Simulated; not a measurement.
Results of a calculation; reference values are marked as such.
Es3+, configuration [Rn] 5f9.5 7p0.5 (fractional occupations, a model configuration). Level of theory: scalar-relativistic Kohn-Sham, PBE, spin-polarised, spherical densities, finite nucleus; open shells are filled with parallel spins first (spin-orbit coupling, left out, can overturn this in heavy ions); Fermi nuclear charge, rms radius 5.85 fm (estimated from 0.836 A^(1/3) + 0.57 fm) (a radial shooting solver on a logarithmic mesh with Libxc functionals).

Local quantities along the radius. ELF = 1/(1 + alpha^2) is the electron localisation function; alpha = (tau - tau_W)/tau_unif compares the Pauli kinetic energy density with that of the uniform gas (summed over spins). tau is taken from the large components.

```
   r/bohr * ELF (the largest magnitude, 1, reaches the edge; | marks zero)
0.0005069 |                                                      *
0.0006981 |                                                      *
0.0009613 |                                                      *
 0.001313 |                                                      *
 0.001809 |                                                      *
 0.002491 |                                                      *
  0.00343 |                                                      *
 0.004686 |                                                     *
 0.006453 |                                                    *
 0.008887 |                                              *
  0.01224 |                             *
  0.01685 |                  *
  0.02302 |                         *
  0.03171 |                                      *
  0.04367 |                                     *
  0.06013 |                     *
  0.08215 |                        *
   0.1131 |                                      *
   0.1558 |                      *
   0.2146 |                        *
   0.2955 |                                      *
   0.4037 |                    *
   0.5559 |                          *
   0.7655 |                                *
    1.054 |                       *
     1.44 |                             *
    1.983 |                      *
    2.731 |  *
    3.761 |    *
     5.18 |      *
    7.077 *
```

On this mesh the ELF has minima near r = 0.017, 0.071, 0.18, 0.47, 1.1, 3.2 bohr, which separate the shells, and maxima near 0.037 (0.75), 0.11 (0.70), 0.30 (0.71), 0.65 (0.64), 1.4 (0.55), 4.4 (0.16).

Timing: the calculation behind this needed 0.49 s of wall time on one thread (processor not recorded).
